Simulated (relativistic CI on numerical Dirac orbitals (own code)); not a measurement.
# Forbidden transitions in Th⁶⁰⁺

Calculated at this level of theory: Dirac-Coulomb-Breit CI, separate exchange-only KLI orbitals for each configuration, model QED (radiative potential, 1s self-energy scaled to tabulated hydrogen-like ionisation energies), unscaled Slater integrals (own radial code, finite nucleus).

Configuration list (outside the closed core [Ar]): 3d10.4s2, 3d10.4s.4p, 3d10.4p2, 3d10.4s.4d, 3d10.4s.4f, 3d10.4d2, 3d10.4p.4d, 3d10.4f2, 3d10.4p.4f, 3d10.4d.4f, 3d10.4s.5s, 3d10.4s.5p, 3d10.4s.5d, 3d10.4s.5f, 3d10.4s.5g, 3d10.4s.6s, 3d10.4s.6p, 3d10.4s.6d, 3d10.4s.6f, 3d9.4s2.4p, 3d10.4s.7s, 3d9.4s2.4d, 3d9.4s2.4f, 3d9.4s2.5s, 3d9.4s2.5p, 3d9.4s2.5d. Double excitations out of closed p, d and f shells are left out; levels of such configurations are missing from the list, as are those of other unlisted configurations, and high levels can miss mixing partners. These lack a partner that the ground configuration has and come out too high: 3d9.4s2.4p, 3d9.4s2.4d, 3d9.4s2.4f, 3d9.4s2.5s, 3d9.4s2.5p.

```csv
λ vac (nm),Lower,Upper,Type,A (s⁻¹),log gf
0.36700,3d10.4s2 1S_0 [1],3d9.4s2.4d 3D_2 [147],E2,3.06e+10,-3.51
0.38605,3d10.4s2 1S_0 [1],3d9.4s2.4d 1D_2 [138],E2,1.10e+11,-2.91
0.45956,3d10.4s.4p 3P°_2 [5],3d9.4s2.4p 3D°_2 [130],E2,1.70e+10,-3.57
0.46011,3d10.4s.4f 3F°_4 [21],3d9.4s2.4f 3G°_4 [167],E2,1.32e+10,-3.42
0.46012,3d10.4s.4f 3F°_3 [20],3d9.4s2.4f 3G°_3 [163],E2,1.43e+10,-3.50
0.46017,3d10.4s.4p 3P°_2 [5],3d9.4s2.4p 3F°_3 [129],E2,9.87e+09,-3.66
0.46022,3d10.4s.4d 3D_3 [11],3d9.4s2.4d 3D_2 [147],E2,1.93e+10,-3.51
0.46040,3d10.4s.4f 3F°_4 [21],3d9.4s2.4f 3F°_3 [166],E2,1.79e+10,-3.40
0.46072,3d10.4s.4p 3P°_0 [2],3d9.4s2.4p 3F°_2 [119],E2,9.67e+09,-3.81
0.46126,3d10.4s.4d 3D_3 [11],3d9.4s2.4d 3P_1 [145],E2,2.23e+10,-3.67
0.46170,3d10.4s.4f 3F°_2 [19],3d9.4s2.4f 3H°_4 [161],E2,1.52e+10,-3.36
0.46178,3d10.4s.4f 3F°_4 [21],3d9.4s2.4f 3P°_2 [164],E2,2.07e+10,-3.48
0.46225,3d10.4s.4f 1F°_3 [22],3d9.4s2.4f 3H°_5 [165],E2,1.57e+10,-3.26
0.46253,3d10.4s.4p 3P°_1 [3],3d9.4s2.4p 3F°_2 [119],E2,1.44e+10,-3.64
0.46407,3d10.4s.4p 1P°_1 [6],3d9.4s2.4p 3F°_3 [129],E2,1.41e+10,-3.50
0.49006,3d10.4s.4p 3P°_2 [5],3d9.4s2.4p 3D°_3 [124],E2,1.32e+10,-3.48
0.49089,3d10.4s.4f 3F°_4 [21],3d9.4s2.4f 3G°_5 [158],E2,1.52e+10,-3.22
0.49135,3d10.4s.4p 3P°_2 [5],3d9.4s2.4p 3F°_4 [121],E2,2.19e+10,-3.15
0.49142,3d10.4s.4f 3F°_3 [20],3d9.4s2.4f 3G°_4 [154],E2,1.41e+10,-3.34
0.49143,3d10.4s.4f 3F°_2 [19],3d9.4s2.4f 3F°_3 [153],E2,1.28e+10,-3.49
0.49152,3d10.4s.4p 3P°_0 [2],3d9.4s2.4p 3P°_2 [107],E2,1.17e+10,-3.67
0.49193,3d10.4s.4f 1F°_3 [22],3d9.4s2.4f 1F°_3 [159],E2,1.53e+10,-3.41
0.49198,3d10.4s.4d 3D_3 [11],3d9.4s2.4d 3G_5 [136],E2,2.22e+10,-3.05
0.49249,3d10.4s.4f 1F°_3 [22],3d9.4s2.4f 3F°_4 [157],E2,1.14e+10,-3.43
0.49284,3d10.4s.4f 3F°_4 [21],3d9.4s2.4f 3H°_6 [155],E2,2.13e+10,-3.00
0.49285,3d10.4s.4f 3F°_3 [20],3d9.4s2.4f 3H°_5 [151],E2,2.07e+10,-3.08
0.49338,3d10.4s.4p 3P°_1 [3],3d9.4s2.4p 3F°_3 [108],E2,2.14e+10,-3.26
0.49357,3d10.4s.4p 3P°_1 [3],3d9.4s2.4p 3P°_2 [107],E2,7.28e+09,-3.88
0.49450,3d10.4s.4p 1P°_1 [6],3d9.4s2.4p 3D°_3 [124],E2,8.54e+09,-3.66
0.49525,3d10.4s.4p 1P°_1 [6],3d9.4s2.4p 1D°_2 [122],E2,1.50e+10,-3.56
```

Terms are leading LS components. Brackets give the number of a level in order of energy, since labels repeat. The list gives strong lines, with weight on those to low levels, among the lowest 170 of 202 levels, so that lines to higher ones, which can be the strongest, are missing. Levels whose partners in the same complex of configurations lie outside the list can be far off, and so can their lines. Rates are taken at the computed energies, electric ones in the length gauge.

At this charge energies of transitions that change n are usually good to better than 1 %, and those within a shell (Δn = 0) to a few per cent.

LS names give the leading component of a level, which can be under half, so a name can repeat, a term be missing and a line seem to break the LS rules.

The run behind this took 1.5 s (wall time) on one thread of Intel Xeon 6975P-C (Granite Rapids). The host was shared with other jobs.
